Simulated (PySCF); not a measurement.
Lowest triplet excitation (TDA) (eV) of eight silicon and germanium compounds: TDDFT-PBE beside TDDFT-ωB97X, computed with PySCF for isolated molecules in the bases named; differences from unrounded values. The eight are the first of their class met in an unordered collection, after screening for sound electronic states; none was chosen by its value. Each molecule has one DFT geometry for both levels.

```json
[
 {"molecule": "C₃H₆FNSi, SMILES F[C@H]1C[SiH2]C=N1", "basis": "def2-SVPD", "TDDFT-ωB97X": "3.61", "TDDFT-PBE": "3.30", "difference": "-0.31"},
 {"molecule": "C₂H₉FSi₂, SMILES CC[SiH2][SiH2]F", "basis": "def2-SVPD", "TDDFT-ωB97X": "5.73", "TDDFT-PBE": "5.12", "difference": "-0.60"},
 {"molecule": "Si(F)(OH)2(NH2) (FH4NO2Si), SMILES N[Si](O)(O)F", "basis": "def2-SVPD", "TDDFT-ωB97X": "7.17", "TDDFT-PBE": "5.66", "difference": "-1.50"},
 {"molecule": "Si(Cl)2(H)(NHMe) (CH5Cl2NSi), SMILES Cl[SiH](Cl)NC", "basis": "def2-SVPD", "TDDFT-ωB97X": "6.68", "TDDFT-PBE": "5.34", "difference": "-1.34"},
 {"molecule": "Si(H)2(vinyl)(OMe) (C₃H₈OSi), SMILES C(=C)[SiH2]OC", "basis": "def2-SVPD", "TDDFT-ωB97X": "4.31", "TDDFT-PBE": "4.32", "difference": "0.02"},
 {"molecule": "C2H6FNOSi, SMILES N[Si]1(F)COC1", "basis": "def2-SVPD", "TDDFT-ωB97X": "6.68", "TDDFT-PBE": "5.11", "difference": "-1.57"},
 {"molecule": "C2H6F2OSi, SMILES COC[SiH](F)F", "basis": "def2-SVPD", "TDDFT-ωB97X": "7.19", "TDDFT-PBE": "5.77", "difference": "-1.41"},
 {"molecule": "C₂H₈OSi₂, SMILES O1[SiH2][Si@H](C1)C", "basis": "def2-SVPD", "TDDFT-ωB97X": "5.60", "TDDFT-PBE": "4.86", "difference": "-0.75"}
]
```

TDDFT-PBE lies below TDDFT-ωB97X in 7 and above it in 1 of the eight; the mean signed difference is -0.93 and the largest -1.57 eV.
